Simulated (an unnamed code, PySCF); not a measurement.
C4H6ClF, SMILES [C@]1([C@H](Cl)C1)(C)F. Atoms are numbered in the order given.

```xyz
12

C      2.0785    -0.8331    -0.3871
C      0.7012    -0.5380     0.1354
F      0.7313    -0.1100     1.4337
C     -0.5117    -1.3362    -0.2495
C     -0.3510     0.0856    -0.7397
Cl    -1.3826     1.3633    -0.0899
H      2.0383    -1.1477    -1.4400
H      2.7137     0.0632    -0.3124
H      2.5432    -1.6414     0.1993
H     -1.2448    -1.4872     0.5467
H     -0.4201    -2.1536    -0.9707
H     -0.1090     0.2565    -1.7918
```

The structure is a stationary point at B3LYP-D3(BJ)/def2-SVP. The structure was generated by enumeration; whether it is a known compound was not checked.

Two levels are set side by side: PBE-D3(BJ)/def2-SVP (unnamed code) and B3LYP-D3(BJ)/def2-SVP (unnamed code). Each level has its own optimised geometry; the coordinates shown are those of the second. Frequencies come from the Hessian of PySCF at each geometry. Differences are taken from unrounded values.

```csv
quantity,B3LYP-D3(BJ)
mean bond length (Å),1.311
bond C1–C2 (Å),1.502
bond C2–F3 (Å),1.367
bond C2–C4 (Å),1.502
bond C2–C5 (Å),1.504
bond C4–C5 (Å),1.512
bond C5–Cl6 (Å),1.766
bond C1–H7 (Å),1.100
bond C1–H8 (Å),1.101
bond C1–H9 (Å),1.102
bond C4–H10 (Å),1.093
bond C4–H11 (Å),1.094
bond C5–H12 (Å),1.093
highest harmonic wavenumber (cm⁻¹),3230
mean harmonic wavenumber (cm⁻¹),1342
zero-point energy (kcal/mol),57.55
```

### Question
What does PBE-D3(BJ) give, and how far is it from B3LYP-D3(BJ)? (Estimate from the structure and the level; the computed values follow.)

### Answer

```csv
quantity,PBE-D3(BJ),PBE-D3(BJ) minus B3LYP-D3(BJ)
mean bond length (Å),1.317,0.006
bond C1–C2 (Å),1.504,0.002
bond C2–F3 (Å),1.374,0.006
bond C2–C4 (Å),1.509,0.007
bond C2–C5 (Å),1.512,0.009
bond C4–C5 (Å),1.516,0.004
bond C5–Cl6 (Å),1.765,-0.001
bond C1–H7 (Å),1.107,0.007
bond C1–H8 (Å),1.109,0.007
bond C1–H9 (Å),1.109,0.008
bond C4–H10 (Å),1.101,0.008
bond C4–H11 (Å),1.102,0.008
bond C5–H12 (Å),1.102,0.009
highest harmonic wavenumber (cm⁻¹),3169,-61
mean harmonic wavenumber (cm⁻¹),1306,-36
zero-point energy (kcal/mol),56.00,-1.55
```

Exact exchange shortens and stiffens bonds; PBE has none. Differences between two approximate levels are no errors against the true value.
